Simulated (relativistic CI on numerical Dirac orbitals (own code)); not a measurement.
**Level scheme of Og⁴²⁺**

Calculated at this level of theory: Dirac-Coulomb-Breit CI, KLI orbitals optimised for each configuration, a model potential for QED, unscaled Slater integrals (own radial code, finite nucleus).

Configuration list (outside the closed core [Kr] 4d10 4f14): 5s²5p⁶5d⁸, 5s²5p⁶5d⁷5f, 5s²5p⁵5d⁹, 5s²5p⁶5d⁷5g, 5s²5p⁶5d⁷6s, 5s²5p⁵5d⁸5f, 5s5p⁶5d⁹, 5s²5p⁶5d⁶5f6s, 5s²5p⁶5d⁷6p, 5s²5p⁵5d⁸5g, 5s5p⁶5d⁸5f, 5s²5p⁶5d⁶6s6p, 5s²5p⁶5d⁷6d, 5s²5p⁵5d⁸6s, 5s²5p⁶5d⁶5g6p, 5s²5p⁶5d⁶6s², 5s²5p⁶5d⁵5f6s², 5s²5p⁶5d⁵5g6s², 5s²5p⁵5d⁶5f6s², 5p⁶5d¹⁰, 5p⁵5d¹⁰5f, 5p⁶5d⁹6s, 5p⁵5d¹⁰6s, 5p⁵5d⁹5f6s. Double excitations out of closed p, d and f shells are left out; levels of such configurations are missing from the list, as are those of other unlisted configurations, and high levels can miss mixing partners. These lack a partner that the ground configuration has and come out too high: 5s²5p⁵5d⁸5g.

The lowest level is 5s²5p⁶5d⁸ ³F4, with 83 % of that term; Hund's rules for 5s²5p⁶5d⁸ give ³F with J = 4, in agreement.

```
No.  Configuration  Term  J   E (eV)    %  Landé g
  1      5s²5p⁶5d⁸    ³F  4    0.000   83    1.204
  2      5s²5p⁶5d⁸    ¹D  2    3.184   48    1.188
  3      5s²5p⁶5d⁸    ¹S  0   11.438   53         
  4      5s²5p⁶5d⁸    ³F  3   51.672  100    1.078
  5      5s²5p⁶5d⁸    ³P  2   55.073   50    1.154
  6      5s²5p⁶5d⁸    ³P  1   56.442  100    1.496
  7      5s²5p⁶5d⁸    ¹G  4   56.931   83    1.036
  8      5s²5p⁶5d⁸    ³F  2  106.136   63    0.810
  9      5s²5p⁶5d⁸    ³P  0  115.191   53         
 10      5d⁷(2G)5f   ³G°  4  228.217   29    1.124
 11      5d⁷(4F)5f   ⁵G°  5  229.637   26    1.157
 12      5d⁷(2G)5f   ³F°  3  229.703   20    1.248
 13      5d⁷(2G)5f   ³P°  2  230.472   25    1.528
 14      5d⁷(2D)5f   ³F°  2  231.348   44    0.915
 15      5d⁷(4F)5f   ³H°  6  231.800   25    1.119
 16      5d⁷(4F)5f   ³I°  7  232.223   33    1.086
 17      5d⁷(2P)5f   ³D°  1  232.920   59    0.734
 18      5d⁷(2P)5f   ³G°  4  234.120   30    1.047
 19      5d⁷(2D)5f   ³G°  3  235.255   30    1.006
 20      5d⁷(2D)5f   ³P°  0  236.992   62         
 21      5d⁷(2D)5f   ³F°  3  239.752   33    1.050
 22      5d⁷(2D)5f   ³H°  5  240.159   25    1.056
 23      5d⁷(2D)5f   ³P°  1  240.686   33    1.014
 24    5s²5p⁶5d⁷5f   ³D°  2  240.755   18    1.165
 25      5s²5p⁵5d⁹   ³F°  4  241.515   37    1.139
 26      5s²5p⁵5d⁹   ³F°  4  241.730   39    1.134
 27    5s²5p⁶5d⁷5f   ³F°  2  242.192   20    1.035
 28      5s²5p⁵5d⁹   ³D°  3  242.513   25    1.179
 29      5d⁷(2G)5f   ³H°  6  243.308   46    1.170
 30      5d⁷(4F)5f   ⁵I°  8  243.937   53    1.178
 31      5d⁷(2G)5f   ³I°  7  245.768   43    1.174
 32      5d⁷(4F)5f   ³D°  2  246.393   33    1.142
 33      5d⁷(2P)5f   ³G°  5  248.655   50    1.157
 34      5d⁷(2P)5f   ³F°  4  251.216   36    1.142
 35      5d⁷(2D)5f   ³H°  6  252.898   51    1.174
 36      5s²5p⁵5d⁹   ¹P°  1  253.922   29    1.200
 37      5d⁷(2D)5f   ³F°  4  255.435   41    1.172
 38      5d⁷(2D)5f   ³P°  2  256.349   28    1.174
 39      5s²5p⁵5d⁹   ³D°  3  257.915   26    1.279
 40      5d⁷(2D)5f   ³G°  5  258.341   42    1.162
 41      5d⁷(2D)5f   ³D°  3  259.387   35    1.175
 42    5s²5p⁶5d⁷5f   ³F°  4  259.546   19    1.183
 43    5s²5p⁶5d⁷5f   ³H°  5  260.120   22    1.125
 44      5d⁷(2G)5f   ³P°  1  261.507   27    1.297
 45      5d⁷(2P)5f   ³D°  2  261.947   29    1.128
```

Energies count from the lowest computed level; ° marks odd parity. Percentages are summed over parent terms; the parents shown are those of the largest component, closed shells are left out there.

The mean weight of the leading LS term, summed over parents, in these 45 levels is 41 %, and that of the leading jj configuration (from the same eigenvectors) 86 %, so jj coupling describes them better and the LS labels are nominal.

At this charge energies of transitions that change n are usually good to better than 1 %, and those within a shell (Δn = 0) to a few per cent.

LS names give the leading component of a level, which can be under half, so a name can repeat, a term be missing and a line seem to break the LS rules.

The run behind this needed 14 s on one thread of Arm Neoverse V2. The host was shared with other jobs, which can slow a run.
